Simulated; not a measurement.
Species: Es93+. Configuration: [He] 2s2 2p2. Method: scalar-relativistic Kohn-Sham, PBE, spin-polarised, spherical densities, finite nucleus; open shells are filled with parallel spins first (spin-orbit coupling, left out, can overturn this in heavy ions); Fermi nuclear charge, rms radius 5.85 fm (estimated from 0.836 A^(1/3) + 0.57 fm); computed with a radial shooting solver on a logarithmic mesh with Libxc functionals.

Unscreened Slater integrals over Kohn-Sham orbitals (cm^-1). They are taken over the spin-up orbitals. Empty in this configuration: 3s.

F0(2p,2p): 4260400
F2(2p,2p): 2001700
F0(2p,2s): 4088700
G1(2p,2s): 2388000
F0(2p,1s): 5840700
G1(2p,1s): 1108600
F0(2p,3s): 2143800
G1(2p,3s): 236910
F0(2s,2s): 3998200
F0(2s,1s): 5754600
G0(2s,1s): 650280
F0(2s,3s): 2125300
G0(2s,3s): 194330
F0(1s,1s): 1.7430e+07
F0(1s,3s): 2550500
G0(1s,3s): 155820
F0(3s,3s): 1649600

Derived for the open shells (J is the average intra-shell exchange parameter used in DFT+U). 2p: J = F2/5 = 400300 cm^-1.

Run time: the run behind this took 0.09 s of wall time on one thread (processor not recorded).
